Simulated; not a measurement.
Question: Lr C, 4 electrons, occupied as [He] 2s2. Calculated with a radial shooting solver on a logarithmic mesh with Libxc functionals: Dirac Kohn-Sham, relativistic LDA (MacDonald-Vosko exchange, VWN5 correlation), spin-unpolarised, spherical densities, finite nucleus; Fermi nuclear charge, rms radius 5.95 fm (estimated from 0.836 A^(1/3) + 0.57 fm). Some entries of the table are withheld. Estimate them.

| orbital | occ. | eigenvalue (eV) | r(max) (bohr) | <1/r> (bohr^-1) |
|---|---|---|---|---|
| 1s1/2 | 2 | -167384.6 | 0.006531 | 152.0 |
| 2s1/2 | 2 | -42908.37 | 0.03978 | (1) |
| 2p1/2 | 0 | (2) | 0.02701 | (3) |
| 2p3/2 | 0 | (4) | 0.03691 | (5) |
| 3s1/2 | 0 | (6) | 0.1065 | 16.40 |

Answer: 
(1) 2s1/2 <1/r> (bohr^-1): 41.12
(2) 2p1/2 eigenvalue (eV): -42619.41
(3) 2p1/2 <1/r> (bohr^-1): 41.15
(4) 2p3/2 eigenvalue (eV): -35233.49
(5) 2p3/2 <1/r> (bohr^-1): 27.09
(6) 3s1/2 eigenvalue (eV): -17991.39

The calculation behind this took 0.02 s of wall time on one thread (processor not recorded).
